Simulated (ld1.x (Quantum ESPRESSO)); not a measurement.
# How hard is this V PAW potential?

```
Element                 : V (Z = 23)
Generator               : ld1.x (Quantum ESPRESSO) 7.5
Type                    : PAW
Functional              : PW91
Relativity              : scalar-relativistic
Frozen core             : [Ne]
Valence charge          : 13
Reference configuration : 3s2 3p6 3d3.5 4s1.5 4p0
Partial waves           : 3s (bound): rcut 1.55, rcutus 1.75 bohr; 4s (bound): rcut 1.55, rcutus 1.75 bohr; 3p (bound): rcut 1.55, rcutus 1.90 bohr; 4p (bound, empty): rcut 1.55, rcutus 1.90 bohr; 3d (bound): rcut 2.35, rcutus 2.55 bohr; 3d channel at 2.6 Ry: rcut 2.35, rcutus 2.55 bohr
Local potential         : all-electron potential smoothed inside 1.60 bohr (lloc = -2)
Core correction         : Bessel-smoothed model core inside 1.60 bohr
Augmentation charge     : BG, radius 1.25 bohr
```

The pseudo-atom Hamiltonian at the reference potential is diagonalised in spherical Bessel functions j_l(qr) that vanish at 20 bohr, with q² up to the cutoff. All-electron valence levels (Ry): 3s -5.0113, 4s -0.3148, 3p -3.0951, 4p -0.0925, 3d -0.2694.

**Question.** How do the lowest levels (Ry) of each channel move with the cutoff, and are there ghosts?

**Answer.**

```
cutoff (Ry)     s #1     s #2     p #1     p #2     d #1    d #2    f #1  Σ f·Δε (mRy)
          8  -4.9047  -0.2506  -2.8615  -0.0566  -0.0405  0.0596  0.1108        2512.0
         10  -4.9634  -0.2619  -2.9782  -0.0612  -0.2228  0.0542  0.1108        1039.8
         12  -4.9919  -0.2711  -3.0401  -0.0645  -0.2624  0.0539  0.1108         459.0
         15  -5.0045  -0.2796  -3.0798  -0.0682  -0.2686  0.0539  0.1108         161.1
         18  -5.0103  -0.2924  -3.0894  -0.0705  -0.2691  0.0539  0.1108          70.7
         21  -5.0108  -0.3009  -3.0933  -0.0732  -0.2692  0.0539  0.1108          33.4
         30  -5.0110  -0.3134  -3.0947  -0.0873  -0.2694  0.0539  0.1108           5.4
         35  -5.0112  -0.3146  -3.0949  -0.0916  -0.2694  0.0539  0.1108           1.8
         40  -5.0112  -0.3146  -3.0951  -0.0921  -0.2694  0.0539  0.1108           0.9
         45  -5.0112  -0.3146  -3.0951  -0.0922  -0.2694  0.0539  0.1108           0.7
         50  -5.0112  -0.3148  -3.0951  -0.0923  -0.2694  0.0539  0.1108           0.5
        400  -5.0113  -0.3149  -3.0951  -0.0925  -0.2694  0.0539  0.1108           0.0
```

Result: no extra level below or beside the all-electron valence levels (s, p, d, f tested); 10 mRy is reached at 30 Ry and 1 mRy at 40 Ry.

Test run stopped at test 1 of 7 (negative rho).

Timing: the calculation behind this needed 1.4 s on one thread (processor not recorded).
